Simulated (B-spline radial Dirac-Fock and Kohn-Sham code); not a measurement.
U¹⁴⁺: eigenvalues, ΔSCF and the reference

System: the U¹⁴⁺ ion, configuration [Xe] 4f14 5d10.

The density-functional columns are spherical, spin-unpolarised Dirac-Kohn-Sham results without Breit or QED terms: −ε is minus the orbital energy of the initial state and ΔSCF the difference of two total energies. The reference in the last column comes from relaxed Dirac-Fock hole states (ΔSCF) with Breit and QED corrections and a finite nucleus. All numbers are from a radial atomic solver, in eV; a selection of levels is shown. For the 1s level of heavy atoms much of the gap between ΔSCF and the reference is the Breit and QED part, -735.8 eV here; for other levels the error of the functional can be larger.

```tsv
level	LDA −ε	LDA ΔSCF	Dirac-Fock
1s	115793.7	116570.8	115838.5
2s	21817.3	21972.4	22008.5
2p1/2	21075.3	21276.7	21193.2
2p3/2	17252.3	17410.0	17411.2
3s	5679.2	5731.1	5800.6
3p1/2	5335.6	5391.5	5432.5
3p3/2	4454.9	4503.7	4553.3
3d3/2	3899.7	3957.4	3973.6
3d5/2	3720.8	3776.1	3797.6
4s	1615.3	1642.0	1689.3
4p1/2	1459.5	1486.3	1523.0
4p3/2	1229.2	1253.9	1291.3
4d3/2	978.0	1002.9	1025.5
4d5/2	935.5	959.9	982.9
4f5/2	605.2	630.4	631.2
4f7/2	594.1	619.0	620.4
5s	530.6	546.3	559.7
5p1/2	469.2	484.5	492.5
5p3/2	412.4	426.6	436.3
5d3/2	320.0	333.2	332.0
5d5/2	311.0	324.0	323.2
```

For the outermost level NIST gives 323 ± 3 eV (theoretical); the differences from it are LDA −ε -11.95, LDA ΔSCF +0.97, Dirac-Fock +0.20 eV.

Values without a named source are computed, but for edge energies of neutral atoms, which are taken from tables.
